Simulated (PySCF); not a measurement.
Ga2(mu-F)2(Cl)4 (Cl4F2Ga2), SMILES [F][Ga]([Cl])[Cl].[F][Ga]([Cl])[Cl] (of the two monomers; the molecule is their bridged dimer), neutral, multiplicity 1. Atoms are numbered in the order given.

```xyz
8

Ga     0.0000     0.0000     1.4851
Ga     0.0000     0.0000    -1.4851
F      1.2251     0.0000     0.0000
Cl     0.0000    -1.9047     2.4212
Cl     0.0000     1.9047     2.4212
F     -1.2251     0.0000     0.0000
Cl     0.0000    -1.9047    -2.4212
Cl     0.0000     1.9047    -2.4212
```
Charge 0, spin multiplicity 1.

Geometry optimised at TPSSh-D3(BJ)/def2-SVP. The isomer is the one that the SMILES or the coordinates give; other isomers of the formula were not compared.

Level of theory: PySCF with IEF-PCM-ωB97X/def2-SVP.

The values are the electrostatic part of the solvation free energy, E(continuum) − E(gas) at the gas-phase geometry, in a cavity of scaled van der Waals radii (PySCF's table); cavitation and dispersion terms are not included. A continuum can't describe solvent molecules that bind to the metal. In vacuum the orbital gap is 12.03 eV. The dipole moment in vacuum is 0.00 D.

Estimate the values in water (ε = 78.36), methanol (ε = 32.61), dichloromethane (ε = 8.93). (The exact figures need the calculation; the answer reports its results.)


```tsv
solvent	ε	ΔG(elec) (kcal/mol)	dipole (D)	gap (eV)
water	78.36	-5.5	0.00	12.18
methanol	32.61	-5.3	0.00	12.18
dichloromethane	8.93	-4.6	0.00	12.16
```
